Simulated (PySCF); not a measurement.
C₂H₂Cl₂, charge +1, doublet, at a GFN2-xTB geometry (a state made from the parent by changing its charge; the spin is typed, not shown lowest). Base run: B3LYP/aug-cc-pVDZ (PySCF).

The PySCF input:
```python
from pyscf import gto, scf, dft

mol = gto.M(
    atom='''
Cl    2.075346    0.354900    0.018240
C     0.583097   -0.366983   -0.001026
C    -0.583097    0.366983    0.001026
Cl   -2.075346   -0.354900   -0.018240
H     0.558084   -1.455093   -0.015529
H    -0.558084    1.455093    0.015529
''',
    basis='aug-cc-pvdz',
    charge=1,
    spin=1,
    verbose=4,
)

mf = dft.UKS(mol)
mf.xc = 'b3lyp'
mf.kernel()
mf.analyze()
```

Each row names what was changed in the base input (with any setting that the change needs).

```tsv
change	ΔE vs base (mEh)	fitting functions
base	0.000	-
auxbasis = cc-pvdz-jkfit	-0.008	410
exchange = seminumerical (SGX) (with mf = sgx.sgx_fit(mf, auxbasis='def2-universal-jfit'); with mf.with_df.dfj = True)	-0.133	222
auxbasis = default (with mf = mf.density_fit())	0.013	492
auxbasis = autoaux	0.030	748
auxbasis = def2-svp-ri	-1250.9	248
auxbasis = cc-pvqz-jkfit	-0.031	610
auxbasis = even-tempered beta=2.0	-0.006	850
auxbasis = even-tempered beta=3.0	-1.564	556
only_dfj = on; auxbasis = def2-universal-jfit	-0.136	222
```

A fitting set is made for a task (jfit for Coulomb, jkfit for Coulomb and exchange, ri for correlation) and for a family of orbital bases.

Open shells are given as the SCF converged; they aren't shown to be the lowest states, and a large step between rows can be another state.
